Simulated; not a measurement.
Ideal-gas functions of C₂H₂BF (`C#CBF`) at 400 K and 1 bar, from a frequency run at PBE0-D4/def2-TZVP.

Molar mass 55.85 g/mol, point group Cs (symmetry number 1), electronic degeneracy 1, moments of inertia 9.399, 118.179, 127.578 u Å². Harmonic wavenumbers (cm⁻¹, unscaled): 195, 242, 526, 697, 777, 894, 896, 1112, 1357, 2190, 2645, 3466.

Use S(trans) = R[1.5 ln M + 2.5 ln T − 1.1517]; rotational temperatures θ = 24.2544 K / I; S(rot) = R[ln(√π/σ · √(T³/θAθBθC)) + 1.5]; for each mode x = 1.438777 ν̃/T, S = R[x/(eˣ − 1) − ln(1 − e⁻ˣ)] and H = RT x/(eˣ − 1); 1 cm⁻¹ = 0.0119627 kJ/mol; R = 8.31446 J/(mol·K).

Problem. By hand: the entropy, in J/(mol·K).

Solution. Translation 165.1. Rotation: θ = 2.5805, 0.2052, 0.1901 K, giving 101.5. Vibration, mode by mode: 11.43, 9.73, 4.15, 2.56, 2.04, 1.46, 1.45, 0.77, 0.37, 0.03, 0.01, 0.00, in all 34.0. Electronic 0.0. Sum 300.6 J/(mol·K).

Problem. By hand: H − E and G − E in kJ/mol, counted from the electronic energy.

Solution. Zero-point energy ½ × 14997 × 0.0119627 = 89.7; thermal vibration 8.1; translation, rotation and pV give 4 RT = 13.3. H − E = 111.1 kJ/mol, and G − E = 111.1 − 400 × 300.6/1000 = -9.1 kJ/mol.

Vibration gives 11 % of the entropy.

Wall-clock times of runs on this molecule (6 atoms): PBE0-D4/def2-TZVP relaxation, 8.5 s; PBE0-D4/def2-TZVP vibrational analysis, 37 s. They ran on 2 threads (processor not recorded). The program was a development build.
